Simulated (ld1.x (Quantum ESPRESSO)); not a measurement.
## Zr: TM semilocal pseudisation with PBE, scalar-relativistic reference atom.

The input file (ld1.x (Quantum ESPRESSO) 7.5):

```
&input
   title='Zr', zed=40., rel=1, dft='PBE', iswitch=3,
   config='[Kr] 4d2 5s2 5p0',
   nld=3, rlderiv=4.45, eminld=-2.0, emaxld=5.0, deld=0.02
 /
 &inputp
   pseudotype=1, tm=.true., lloc=0,
   nlcc=.true., new_core_ps=.true., rcore=1.00,
   file_pseudopw='Zr.pp', file_wfcaegen='ae.wfc', file_wfcncgen='nc.wfc'
 /
3
5P  2  1   0.00   0.00  4.10  4.10  0.0
4D  3  2   2.00   0.00  1.90  1.90  0.0
5S  1  0   2.00   0.00  1.25  1.25  0.0
 &test
   configts(1)='4d2 5s2 5p0'
 /
```

Command:

```bash
ld1.x < Zr.in > Zr.out
```

Resulting log (shortened: banner, matrices, multipoles, cross overlaps and the repeated all-electron block are left out):

```
[... start of the log left out ...]

     Message from routine run_pseudo:
     Warning: convergence not achieved
     Computing logarithmic derivative in   4.44771
     Computing the partial wave expansion
       no projector for channel:   0
     R is outside the sphere for l=    1 j= 0.00
     R is outside the sphere for l=    2 j= 0.00

     ---------------------- Testing the pseudopotential ----------------------

     Zr
     scalar relativistic calculation

     atomic number is 40.00   valence charge is  4.00
     dft =PBE   lsd =0 sic =0 latt =0  beta=0.20 tr2=1.0E-14
     mesh =1225 r(mesh) = 100.59681 xmin = -7.00 dx = 0.01250

     n l     nl             e AE (Ry)        e PS (Ry)    De AE-PS (Ry)
     3 2     4D   1( 2.00)       -0.26451       -0.00000       -0.26451  !
     1 0     5S   1( 2.00)       -0.32628       -0.42416        0.09788  !
     2 1     5P   1( 0.00)       -0.10799       -0.08454       -0.02345  !

     eps = 9.7E-02  iter =201

     Etot =   -7197.066779 Ry,   -3598.533389 Ha,  -97921.081979 eV
     Etotps =   -19.431717 Ry,      -9.715858 Ha,    -264.381977 eV

     Ekin =       5.178869 Ry,       2.589435 Ha,      70.462107 eV
     Encl =      -5.913664 Ry,      -2.956832 Ha,     -80.459502 eV
     Ehrt =       0.829250 Ry,       0.414625 Ha,      11.282523 eV
     Ecxc =     -19.290387 Ry,      -9.645193 Ha,    -262.459085 eV
     (Ecc =     -17.798459 Ry,      -8.899230 Ha,    -242.160373 eV)
     Epseu=      -0.235785 Ry,      -0.117893 Ha,      -3.208019 eV

     ---------------------- End of pseudopotential test ----------------------
```

The run took about 1.6 s on one core of a shared server CPU.
